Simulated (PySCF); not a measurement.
Someone meant to run PySCF with CASSCF(8,7)/STO-3G on H₅ClGeSSi, singlet, geometry from GFN2-xTB.

Here is a job for PySCF.
```python
from pyscf import gto, scf, mcscf
import numpy

mol = gto.M(
    atom='''
Si    1.83535982    0.31918301   -0.15006724
Cl    1.10142356    0.50361637    1.72009035
S     0.23556200   -0.21154978   -1.48396477
Ge   -1.48923586   -0.29703168   -0.09889545
H     2.80090431   -0.76690958   -0.17624481
H     2.35498192    1.60496968   -0.58515810
H    -2.65209330   -0.66536646   -0.96729828
H    -1.74207450    1.03413500    0.54283912
H    -1.29440094   -1.34705878    0.95335823
''',
    basis='sto-3g',
    verbose=4,
)

mf = scf.RHF(mol)
mf.kernel()
mc = mcscf.CASSCF(mf, 7, 8)
mc.fix_spin_(ss=0.0)
mc.max_cycle_macro = 1
mc.kernel()
occ = numpy.linalg.eigvalsh(mc.fcisolver.make_rdm1(mc.ci, mc.ncas, mc.nelecas))[::-1]
ss = mc.fcisolver.spin_square(mc.ci, mc.ncas, mc.nelecas)[0]
print('natural occupations', occ.round(4), ' <S^2>', round(ss, 4))
```

What the program printed (banner, timings and long lists left out):

```
max_cycle_macro = 1
max_cycle_micro = 4
conv_tol = 1e-07
conv_tol_grad = None
orbital rotation max_stepsize = 0.02
orbital rotation threshold for CI restart = 0.01
augmented hessian ah_max_cycle = 30
augmented hessian ah_conv_tol = 1e-12
augmented hessian ah_linear dependence = 1e-14
augmented hessian ah_level shift = 1e-08
augmented hessian ah_start_tol = 2.5
augmented hessian ah_start_cycle = 3
augmented hessian ah_grad_trust_region = 3
kf_trust_region = 3
kf_interval = 4
ci_response_space = 4
ci_grad_trust_region = 3
with_dep4 0
natorb = False
canonicalization = True
sorting_mo_energy = False
ao2mo_level = 2
internal_rotation = False
******** <class 'pyscf.fci.addons.SpinPenaltyFCISolver'> ********
max. cycles = 50
conv_tol = 1e-08
davidson only = True
linear dependence = 1e-12
level shift = 0.001
max iter space = 12
nroots = 1
pspace_size = 400
spin = None
CASCI E = -3188.15571020999  S^2 = 0.0000000
Set conv_tol_grad to 0.000316228
macro iter   1 ( 21 JK    4 micro), CASSCF E = -3188.16577827868  dE = -1.00680687e-02  S^2 = 0.0000000
               |grad[o]|=0.0183  |grad[c]|=0.0412  |ddm|=0.031  |maxRot[o]|=0.314
1-step CASSCF not converged,   1 macro ( 21 JK   4 micro) steps
CASSCF canonicalization
Density matrix diagonal elements [1.9995895  1.97744764 1.97659602 1.99834289 0.0099683  0.02456378
 0.01349186]
CASSCF energy = -3188.16577827868
CASCI E = -3188.16577827868  E(CI) = -11.0591208387368  S^2 = 0.0000000
natural occupations [1.9996e+00 1.9983e+00 1.9781e+00 1.9762e+00 2.4600e-02 2.2100e-02
 1.0000e-03]  <S^2> 0.0
```

Diagnose this run.

max_cycle_macro is too small. The run doesn't converge: `1-step CASSCF not converged,   1 macro ( 21 JK   4 micro) steps`. Mend: leave the default.
```diff
 mc.fix_spin_(ss=0.0)
-mc.max_cycle_macro = 1
 mc.kernel()
```
The mended run converges to -3188.18036 Eh.
